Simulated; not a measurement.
Results of a calculation; reference values are marked as such.
The gallium ion Ga3+, configuration [Ne] 3s1 3p6 3d10 4f1 (not the ground configuration). Code: a radial shooting solver on a logarithmic mesh with Libxc functionals. Model: Dirac Kohn-Sham, LDA (Slater exchange, Perdew-Wang correlation), spin-unpolarised, spherical densities, finite nucleus; open shells fill j = l - 1/2 first; Fermi nuclear charge, rms radius 3.9973 fm.

X-ray form factor f0, the Fourier transform of the density (f0(0) = 28):

sin(theta)/lambda (1/angstrom)  f0 (electrons)
0.05                                    27.471
0.1                                     26.379
0.15                                    25.255
0.2                                     24.063
0.25                                    22.710
0.3                                     21.229
0.4                                     18.186
0.5                                     15.377
0.6                                     13.008
0.8                                      9.676
1                                        7.775
1.25                                     6.460
1.5                                      5.603
2                                        4.207

Cost: the calculation behind this needed 0.13 s of wall time on one thread (processor not recorded).
